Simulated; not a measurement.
Coupled-cluster diagnostics for Ti(NCO)4 (TiC₄N₄O₄).

Geometry of the singlet (PBE-D4/def2-SVP):

```xyz
13

Ti   -0.005    0.005   -0.002
N     1.587   -0.147    0.975
C     2.620   -0.254    1.621
O     3.616   -0.355    2.243
N    -0.973   -1.594    0.130
C    -1.596   -2.642    0.220
O    -2.198   -3.652    0.307
N     0.397    0.346   -1.801
C     0.662    0.548   -2.978
O     0.917    0.745   -4.112
N    -1.029    1.415    0.688
C    -1.683    2.345    1.138
O    -2.315    3.241    1.571
```

Correlated methods freeze 17 core orbitals; core or outer-core shells of Ti are correlated, in sets that lack core-valence functions.

**Question.** Estimate the CCSD(T) correlation energy, the shares of MP2 and (T), T1 and the reference's ⟨S²⟩ for: charge 0, singlet, own geometry in def2-SVP; and the rough time on 2 threads of AMD EPYC 7R13 on a shared host and a share (18 GiB) of an NVIDIA H100 80GB HBM3.

**Answer.** 
```json
{"state": "charge 0, singlet, own geometry", "basis": "def2-SVP", "correlation (eV)": "-60.660", "MP2 share (%)": "96.2", "(T) share (%)": "4.9", "T1": "0.024", "⟨S²⟩ (pure)": "0.00 (0.00)", "wall time": "9 s"}
```
Customary marks for T1 are 0.02 (closed shells), 0.045 (open shells) and about 0.05 (3d metals). T1 exceeds 0.02 in 1 of 1 rows and 0.045 in 0; the higher it lies, the less the single-reference result can be trusted.
